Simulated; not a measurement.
Basis sets compared for (H2Al-mu-Me)2 (C₂H₁₀Al₂). Charge 0, multiplicity 1. Geometry PBE-D4/def2-SVP. The program on 4 threads of Intel Xeon on a shared host; times are rough, and most runs start from earlier orbitals.

```xyz
14

Al    1.090    0.353   -0.614
H     0.963    1.316   -1.882
H     2.480   -0.200   -0.057
C     0.058    1.436    0.930
Al   -1.088   -0.355    0.617
H    -2.482    0.195    0.066
H    -0.954   -1.318    1.884
C    -0.060   -1.435   -0.932
H    -0.339    1.314    1.965
H     1.095    1.784    1.149
H    -0.484    2.281    0.463
H     0.339   -1.310   -1.966
H    -1.098   -1.778   -1.154
H     0.478   -2.284   -0.468
```

Binding counts from free atoms (Al doublet, H doublet, C triplet) in the same basis, without a counterpoise term.

| level | functions | energy (Eh) | HOMO (eV) | LUMO (eV) | binding per atom (eV) | wall time |
| --- | --- | --- | --- | --- | --- | --- |
| PBE-D4/def2-SVP | 114 | -566.4590 | -6.86 | -0.64 | 3.28 | 2.2 s |
| PBE-D4/def2-TZVP | 196 | -566.7220 | -6.90 | -0.93 | 3.26 | 3.4 s |
| r2SCAN-D4/def2-TZVP | 196 | -567.0159 | -7.21 | -0.45 | 3.28 | 6 s |
| PBE0-D4/def2-SVP | 114 | -566.5347 | -8.16 | 0.14 | 3.27 | 2.4 s |
| PBE0-D4/def2-TZVP (with forces) | 196 | -566.7918 | -8.17 | -0.17 | 3.25 | 7 s |

(1) Estimate the rows for PBE-D4/def2-TZVPD, r2SCAN-D4/def2-TZVPD, PBE0-D4/def2-TZVPD.

Answers

(1) 
```json
{"level": "PBE-D4/def2-TZVPD", "functions": "250", "energy (Eh)": "-566.7228", "HOMO (eV)": "-6.92", "LUMO (eV)": "-1.07", "binding per atom (eV)": "3.26", "wall time": "6 s"}
{"level": "r2SCAN-D4/def2-TZVPD", "functions": "250", "energy (Eh)": "-567.0167", "HOMO (eV)": "-7.21", "LUMO (eV)": "-0.55", "binding per atom (eV)": "3.29", "wall time": "9 s"}
{"level": "PBE0-D4/def2-TZVPD", "functions": "250", "energy (Eh)": "-566.7925", "HOMO (eV)": "-8.18", "LUMO (eV)": "-0.37", "binding per atom (eV)": "3.25", "wall time": "7.5 s"}
```
